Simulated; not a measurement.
The gradient vanishes at this geometry of [TiCl3]+.

```xyz
4

Ti     0.0777     0.4070     0.2671
Cl     1.9493    -0.2888    -0.4313
Cl    -0.8400    -1.0339     1.5148
Cl    -1.1871     0.9156    -1.3506
```
Charge +1, spin multiplicity 1.

### Question
Minimum or saddle, according to r2SCAN/def2-TZVP, unrestricted as run?

### Answer
Minimum. Harmonic wavenumbers (cm⁻¹): 115, 135, 136, 463, 560, 560. No other multiplicity that converged ends lower. At this point <S²> = 0.00.
